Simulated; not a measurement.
C$_{5}$H$_{4}$O$_{3}$ (`O=C(O)c1ccco1`). Total charge 0; spin multiplicity 1.

```xyz
12

O     1.057    0.695   -2.310
C     0.058    0.621   -1.640
O    -1.151    1.010   -2.069
C     0.042    0.100   -0.280
C     1.064   -0.382    0.480
C     0.491   -0.754    1.720
C    -0.834   -0.469    1.616
O    -1.122    0.048    0.413
H    -1.023    1.334   -2.971
H     2.093   -0.452    0.168
H     0.990   -1.176    2.577
H    -1.665   -0.577    2.295
```

Q: List the harmonic frequencies (cm⁻¹, unscaled) at PBE0-D4/def2-TZVP. (An estimate is asked.)

A: Computed: 89, 184, 193, 423, 510, 561, 616, 660, 707, 783, 791, 867, 906, 911, 954, 1038, 1113, 1163, 1204, 1248, 1273, 1408, 1448, 1530, 1645, 1821, 3272, 3287, 3297, 3795.

Q: Is this a minimum?

A: Yes, all 30 modes are real.

Q: Give the ideal-gas thermochemistry at 298.15 K and 1 bar (rigid rotor, harmonic oscillator; point group Cs, symmetry number 1).

A: Zero-point energy 225.5 kJ/mol; H(298) − E = 244.6 kJ/mol; entropy 336.6 J/(mol·K), of which translation 167.7, rotation 116.2, vibration 52.7; G(298) − E = 144.2 kJ/mol. Modes under 100 cm⁻¹ are hindered rotations or soft bends, so the harmonic entropy is rough.

Q: And at 400, 500, 600, 800 and 1000 K?

A: 
| T (K) | H − E (kJ/mol) | S (J/mol/K) | G − E (kJ/mol) |
| --- | --- | --- | --- |
| 400 | 256.8 | 371.7 | 108.1 |
| 500 | 271.5 | 404.4 | 69.3 |
| 600 | 288.4 | 435.1 | 27.3 |
| 800 | 326.8 | 490.1 | -65.3 |
| 1000 | 369.5 | 537.8 | -168.2 |

Wall times of runs on this molecule (12 atoms): PBE0-D4/def2-TZVP relaxation, 51 s; PBE0-D4/def2-TZVP vibrational analysis, 2.1 min. They ran on one NVIDIA H100 GPU, with 2 threads of AMD EPYC 7R13. The hosts and some GPUs were shared with other jobs. The program was a development build.
